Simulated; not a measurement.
Problem. Isoelectronic series with 10 electrons, all held in the configuration [Ne], which need not be the ground one along the series. All-electron calculation, Dirac Kohn-Sham, BLYP, spin-unpolarised, spherical densities, finite nucleus; Fermi nuclear charge, rms radius of each element as measured or else 0.836 A^(1/3) + 0.57 fm. Program: a radial shooting solver on a logarithmic mesh with Libxc functionals. Total energies (hartree) and mean radii <r> (bohr):

| ion | E (hartree) | 2p3/2 | 2p1/2 | 2s1/2 |
|---|---|---|---|---|
| Ir67+ | -12101.9851 | 0.06705 | 0.05910 | 0.07180 |
| Au69+ | -12818.3056 | 0.06515 | 0.05697 | 0.06936 |
| Tl71+ | -13561.4594 | 0.06335 | 0.05493 | 0.06703 |
| Bi73+ | -14332.3531 | 0.06164 | 0.05297 | 0.06479 |
| At75+ | -15132.0449 | 0.06001 | 0.05109 | 0.06264 |
| Fr77+ | -15961.2120 | 0.05845 | 0.04928 | 0.06058 |
| Pa81+ | -17714.6015 | 0.05555 | 0.04586 | 0.05668 |
| Np83+ | -18641.0069 | 0.05420 | 0.04423 | 0.05483 |
| Am85+ | -19601.9728 | 0.05290 | 0.04266 | 0.05305 |

Estimate the row of Ac79+.

Solution. E (hartree) -16821.8336; 2p3/2 0.05697; 2p1/2 0.04754; 2s1/2 0.05859.

Timing: 10 timed runs behind this needed 0.03 s of wall time each, on one thread (processor not recorded).
